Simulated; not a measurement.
Initial-state core-level shifts of neutral uranium when its valence configuration changes from [Rn] 5f3 6d1 7s2. All-electron calculation, Dirac Kohn-Sham, LDA (Slater exchange, Perdew-Wang correlation), spin-unpolarised, spherical densities, finite nucleus; open shells are shared between the two j in proportion to 2j + 1; Fermi nuclear charge, rms radius 5.8571 fm. Program: a radial shooting solver on a logarithmic mesh with Libxc functionals. Shifts are changes of the shell-averaged eigenvalues in eV (positive: less bound); the change of the density at the nucleus, which sets a Mossbauer isomer shift, is in e/bohr^3, on a base of 6.108e+06.

[
 {"valence": "5f3 6d3", "3p": "+1.326", "5p": "+1.350", "5d": "+1.378", "6p": "+1.353", "density at nucleus": "-299.4"},
 {"valence": "5f2 6d1 7s2 7p1", "3p": "-7.355", "5p": "-7.077", "5d": "-6.829", "6p": "-4.522", "density at nucleus": "+183.7"},
 {"valence": "5f3 6d2 7s1", "3p": "+0.767", "5p": "+0.778", "5d": "+0.792", "6p": "+0.770", "density at nucleus": "-158.6"},
 {"valence": "5f1 6d3 7s2", "3p": "-10.092", "5p": "-9.419", "5d": "-8.846", "6p": "-4.204", "density at nucleus": "+263.4"},
 {"valence": "5f4 6d1 7s1", "3p": "+4.225", "5p": "+4.109", "5d": "+3.957", "6p": "+2.382", "density at nucleus": "-237.2"},
 {"valence": "5f1 6d2 7s2 7p1", "3p": "-12.861", "5p": "-12.159", "5d": "-11.583", "6p": "-6.728", "density at nucleus": "+328.2"},
 {"valence": "5f2.5 6d3 7p0.5", "3p": "-1.646", "5p": "-1.523", "5d": "-1.389", "6p": "-0.444", "density at nucleus": "-255.9"},
 {"valence": "5f3 7s2 7p1", "3p": "-2.377", "5p": "-2.382", "5d": "-2.397", "6p": "-2.325", "density at nucleus": "+52.2"},
 {"valence": "5f4 6d1 7p1", "3p": "+3.188", "5p": "+3.061", "5d": "+2.897", "6p": "+1.225", "density at nucleus": "-366.6"}
]

Run times: 10 timed runs behind this took 0.24 to 0.41 s of wall time each (median 0.28 s), on one thread (processor not recorded).
